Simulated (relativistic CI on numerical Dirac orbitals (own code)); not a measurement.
Electric-dipole transitions in Bh¹⁰³⁺

These numbers are calculated, not measured: Dirac-Coulomb-Breit CI, orbitals from a KLI potential per configuration, model QED (radiative potential, 1s self-energy scaled to tabulated hydrogen-like ionisation energies), unscaled Slater integrals (own radial code, finite nucleus).

CI space (outside the closed core 1s2): 2s2, 2s.2p, 2p2, 2p.3s, 2p.3p, 2s.3s, 2s.3p, 2s.3d, 2s.4s, 2s.4p, 2s.4d, 2s.4f, 2s.5s, 2s.5p, 3s2, 2s.5d, 2s.5f, 2s.5g, 3s.3p, 3p2. Levels of other configurations are missing.

```
λ vac (nm)             Lower             Upper   A (s⁻¹)  log gf  S velocity/length
   0.04095   2s.2p 3P°_0 [2]   2s.3d 3D_1 [21]  5.47e+15   -0.38               0.99
   0.04100   2s.2p 3P°_1 [3]   2s.3d 3D_2 [22]  8.37e+15    0.02               0.99
   0.05663   2s.2p 3P°_2 [5]   2s.3d 3D_3 [25]  7.53e+15    0.40               1.00
   0.05697   2s.2p 1P°_1 [6]   2s.3d 1D_2 [26]  6.75e+15    0.22               1.00
   0.13078   2s.2p 3P°_2 [5]      2p2 3P_2 [9]  5.39e+14   -0.16               1.00
   0.13142      2s2 1S_0 [1]   2s.2p 1P°_1 [6]  7.01e+14   -0.26               1.02
   0.13184   2s.2p 3P°_1 [3]      2p2 1D_2 [8]  5.21e+14   -0.17               1.02
   0.13298   2s.2p 1P°_1 [6]      2p2 3P_2 [9]  5.13e+14   -0.17               1.01
   0.15762  2s.3p 3P°_2 [19]   2s.4d 3D_3 [39]  8.03e+14    0.32               1.00
   0.15771  2s.3p 1P°_1 [20]   2s.4d 1D_2 [40]  7.22e+14    0.13               1.00
   0.15833   2s.3d 3D_1 [21]  2s.4f 3F°_2 [42]  1.45e+15    0.44               1.00
   0.15841   2s.3d 3D_2 [22]  2s.4f 3F°_3 [41]  1.61e+15    0.63               1.00
   0.16834   2s.3d 3D_3 [25]  2s.4f 3F°_4 [43]  1.61e+15    0.79               1.00
   0.16886   2s.3d 1D_2 [26]  2s.4f 1F°_3 [44]  1.52e+15    0.66               1.00
   0.33928  2s.4p 3P°_2 [35]   2s.5d 3D_3 [57]  1.62e+14    0.29               1.00
   0.34042   2s.4d 3D_1 [37]  2s.5f 3F°_2 [60]  2.59e+14    0.35               1.00
   0.34061   2s.4d 3D_2 [38]  2s.5f 3F°_3 [59]  2.87e+14    0.54               1.00
   0.35910   2s.4d 3D_3 [39]  2s.5f 3F°_4 [61]  3.02e+14    0.72               1.00
   0.35992   2s.4d 1D_2 [40]  2s.5f 1F°_3 [64]  2.88e+14    0.59               1.00
   0.36008  2s.4f 3F°_3 [41]   2s.5g 3G_4 [62]  4.95e+14    0.94               1.00
   0.36020  2s.4f 3F°_2 [42]   2s.5g 3G_3 [63]  4.71e+14    0.81               1.00
   0.36873  2s.4f 3F°_4 [43]   2s.5g 3G_5 [65]  4.97e+14    1.05               1.00
   0.36894  2s.4f 1F°_3 [44]   2s.5g 1G_4 [66]  4.83e+14    0.95               1.00
   0.44218   2s.3s 3S_1 [11]  2s.3p 3P°_2 [19]  8.74e+13    0.11               1.01
   0.44686  2p.3s 3P°_1 [16]   2p.3p 3D_2 [23]  8.24e+13    0.09               1.02
   0.44969  2p.3s 3P°_2 [31]   2p.3p 3D_3 [45]  8.37e+13    0.25               1.03
   0.45616  2s.3p 3P°_1 [13]   2s.3d 3D_2 [22]  5.53e+13   -0.06               1.00
    1.0739   2s.4s 3S_1 [27]  2s.4p 3P°_2 [35]  2.11e+13    0.26               1.01
    1.1046  2s.4p 3P°_1 [29]   2s.4d 3D_2 [38]  1.71e+13    0.19               1.01
    2.1430   2s.5s 3S_1 [49]  2s.5p 3P°_2 [53]  6.80e+12    0.37               1.02
```

Terms are leading LS components. Brackets give the number of a level in order of energy, since labels repeat. The list gives strong lines, with weight on those to low levels, among the lowest 66 of 76 levels, so that lines to higher ones, which can be the strongest, are missing. Levels whose partners in the same complex of configurations lie outside the list can be far off, and so can their lines. Rates are taken at the computed energies, electric ones in the length gauge. A velocity-to-length ratio far from 1 marks an uncertain rate.

At this charge energies of transitions that change n are usually good to better than 1 %, and those within a shell (Δn = 0) to a few per cent.

LS names give the leading component of a level, which can be under half, so a name can repeat, a term be missing and a line seem to break the LS rules.

The calculation behind this took 1.5 s (wall time) on one thread (processor not recorded).
